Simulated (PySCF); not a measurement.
Intended: CH12Si4, singlet, geometry from GFN2-xTB, CASSCF(2,3)/STO-3G run with PySCF.

PySCF was given this input:
```python
from pyscf import gto, scf, mcscf
import numpy

mol = gto.M(
    atom='''
C    -0.167574   -0.244846   -2.119598
Si   -0.016822   -0.024643   -0.215406
Si   -0.228086    2.270620    0.189855
Si   -1.763369   -1.269528    0.721363
Si    2.092495   -0.853368    0.368790
H    -1.124262    0.116542   -2.487544
H    -0.082452   -1.289375   -2.407619
H     0.610381    0.301688   -2.646265
H    -0.124167    2.557418    1.623019
H    -1.511287    2.826897   -0.250451
H     0.803193    3.078627   -0.468547
H    -3.094639   -0.806745    0.317105
H    -1.715952   -2.694452    0.378953
H    -1.727678   -1.195682    2.184361
H     2.271684   -2.273608    0.051467
H     3.199849   -0.154778   -0.291243
H     2.321710   -0.720593    1.809926
''',
    basis='sto-3g',
    charge=0,
    spin=0,
    verbose=4,
)

mf = scf.RHF(mol)
mf.kernel()
mc = mcscf.CASSCF(mf, 3, 2)
mc.fix_spin_(ss=0.0)
mc.max_cycle_macro = 1
mc.kernel()
occ = numpy.linalg.eigvalsh(mc.fcisolver.make_rdm1(mc.ci, mc.ncas, mc.nelecas))[::-1]
ss = mc.fcisolver.spin_square(mc.ci, mc.ncas, mc.nelecas)[0]
print('natural occupations', occ.round(4), ' <S^2>', round(ss, 4))
```

Output, abridged:

```
******** <class 'pyscf.mcscf.mc1step.CASSCF'> ********
CAS (1e+1e, 3o), ncore = 36, nvir = 14
max_cycle_macro = 1
max_cycle_micro = 4
conv_tol = 1e-07
conv_tol_grad = None
orbital rotation max_stepsize = 0.02
orbital rotation threshold for CI restart = 0.01
augmented hessian ah_max_cycle = 30
augmented hessian ah_conv_tol = 1e-12
augmented hessian ah_linear dependence = 1e-14
augmented hessian ah_level shift = 1e-08
augmented hessian ah_start_tol = 2.5
augmented hessian ah_start_cycle = 3
augmented hessian ah_grad_trust_region = 3
kf_trust_region = 3
kf_interval = 4
ci_response_space = 4
ci_grad_trust_region = 3
with_dep4 0
natorb = False
canonicalization = True
sorting_mo_energy = False
ao2mo_level = 2
internal_rotation = False
******** <class 'pyscf.fci.addons.SpinPenaltyFCISolver'> ********
max. cycles = 50
conv_tol = 1e-08
davidson only = True
linear dependence = 1e-12
level shift = 0.001
max iter space = 12
nroots = 1
pspace_size = 400
spin = None
CASCI E = -1186.86864068363  S^2 = 0.0000000
Set conv_tol_grad to 0.000316228
macro iter   1 ( 21 JK    4 micro), CASSCF E = -1186.87465372248  dE = -6.01303885e-03  S^2 = 0.0000000
               |grad[o]|=0.00717  |grad[c]|=0.0377  |ddm|=0.0153  |maxRot[o]|=0.264
1-step CASSCF not converged,   1 macro ( 21 JK   4 micro) steps
CASSCF canonicalization
Density matrix diagonal elements [1.97945413 0.0089843  0.01156157]
CASSCF energy = -1186.87465372248
CASCI E = -1186.87465372248  E(CI) = -1.20058259245525  S^2 = 0.0000000
natural occupations [1.9795e+00 2.0400e-02 2.0000e-04]  <S^2> 0.0
```

### Question
Why isn't this the intended calculation, and what should change?

### Answer
max_cycle_macro is too small. The run doesn't converge: `1-step CASSCF not converged,   1 macro ( 21 JK   4 micro) steps`. Mend: leave the default.
```diff
 mc.fix_spin_(ss=0.0)
-mc.max_cycle_macro = 1
 mc.kernel()
```
The mended run converges to -1186.87570 Eh.
